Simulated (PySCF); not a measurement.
## Two-component Hartree-Fock for Fm⁹⁷⁺ (fermium, charge +97)

Start: [He] 2s1; 2s1/2 filled at m_j = +1/2. Calculated with PySCF 2.14 in an uncontracted even-tempered set (16 s from 110 bohr⁻², ratio 2.4; 14 p from 140 bohr⁻², ratio 2.4; 5 d from 430 bohr⁻², ratio 2.6; 4 f from 650 bohr⁻², ratio 2.6): generalised Hartree-Fock with the X2C-1e Hamiltonian and a Gaussian nucleus; one run each with spin-orbit coupling (SO) switched off, then screened by Boettger's factors.

| spinor shell | electrons | ε, spin-free (eV) | ε, screened SO (eV) | weight of nominal j (screened SO) | rms radius, screened SO (bohr) |
| --- | --- | --- | --- | --- | --- |
| 1s1/2 | 2 | -157970.9 | -157970.9 | 1.000 | 0.0133 |
| 2s1/2 | 1 | -40561.5 | -40561.5 | 1.000 | 0.0522 |

```json
{"quantity": "E (hartree)", "spin-free": "-13245.61391", "screened SO": "-13245.61391"}
{"quantity": "M_J", "spin-free": "1/2", "screened SO": "1/2"}
{"quantity": "⟨J²⟩", "spin-free": "0.750", "screened SO": "0.750"}
{"quantity": "⟨L²⟩", "spin-free": "0.000", "screened SO": "0.000"}
{"quantity": "⟨S²⟩", "spin-free": "0.750", "screened SO": "0.750"}
```

Each row is a mean over spinors that exchange with the open shell spreads, by up to 144.36 eV (1s1/2).

Breit and QED terms are absent; they matter most for the inner s and p1/2 levels.

Densities and radii are taken from the X2C orbitals without a picture-change correction, which distorts them close to the nucleus.

Without spin-orbit coupling the j labels of p, d and f shells carry no meaning; the spin-free column gives the mean over the occupied spinors of each nl shell.
